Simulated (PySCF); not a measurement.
XPS shifts beside NMR shieldings

C₄H₉B.
Bonds: C1–C2 (double), C2–C3, C2–B4, B4–C5. Hydrogens: H6, H7 on C1; H8, H9, H10 on C3; H11 on B4; H12, H13, H14 on C5.

Binding energies: delta-SCF UKS SCAN, pcX-2 on the ionised atom, pcseg-1 elsewhere, spin-free X2C (PySCF). Shieldings: GIAO PBE0/pcSseg-1, non-relativistic, same geometry.

| atom | isotropic shielding (ppm) |
| --- | --- |
| C1 | 27.4 |
| C2 | 24.1 |
| C3 | 160.7 |
| C5 | 171.9 |

Q: What are the C 1s binding energies of these atoms?

A: 
```tsv
atom	environment	C 1s (eV)	isotropic shielding (ppm)
C5	sp3 carbon bound to boron	289.98	171.9
C2	fully substituted alkene carbon	290.07	24.1
C1	terminal =CH2 carbon	290.23	27.4
C3	allylic carbon	290.64	160.7
```

Q: Among the listed atoms, is the one with the highest binding energy also the least shielded?

A: No. The highest binding energy is at C3 (290.64 eV, shielding 160.7 ppm), the lowest shielding at C2 (24.1 ppm, 290.07 eV).

By binding energy: C5 < C2 < C1 < C3. By shielding: C2 < C1 < C3 < C5.

Isolated species at its PBE0-D3(BJ)/def2-SVP geometry (one conformer only).

Shape of the structure used: `[CH2:1]=[C:2]([CH3:3])[BH:4][CH3:5]`: C1–C2–B4–C5 180°.

Run times: of two timed runs behind this (inputs of 14 atoms), the shorter needed 12 s of wall time and the longer 32 s, on one thread of Arm Neoverse V2. Of these: PBE0/pcSseg-1 NMR shielding, 12 s. The hosts were shared with other jobs, which can slow a run.
